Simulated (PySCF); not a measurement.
The PySCF input:
```python
from pyscf import gto, scf, dft, solvent

mol = gto.Mole()
mol.atom = '''
    C     0.127583    0.839095   -0.405871
    O     0.013057   -0.004490    0.836683
    C     0.012670   -0.632532   -0.405193
    H    -0.935522    1.248997   -0.582296
    H    -0.913411   -1.197667   -0.639897
    H     0.902964   -1.254789   -0.604892
'''
mol.basis = '6-31+g*'
mol.charge = -1
mol.spin = 0
mol.verbose = 4
mol.build()

mf = dft.RKS(mol)
mf.xc = 'm062x'
mf = mf.PCM()
mf.with_solvent.method = 'IEF-PCM'
mf.with_solvent.eps = 78.3553
mf.kernel()
```

Problem. What does this run give for the total energy, number of basis functions, Mulliken (on the basis functions themselves) charges in atom order?

Solution. 
| Item | Result |
|---|---|
| total energy | -153.1707 Eh |
| number of basis functions | 60 |
| Mulliken (on the basis functions themselves) charges in atom order | C1 -0.90, O2 -0.51, C3 0.02, H4 0.08, H5 0.16, H6 0.15 |

Problem. Roughly what does it cost on one core?

Solution. roughly 17 core-seconds.
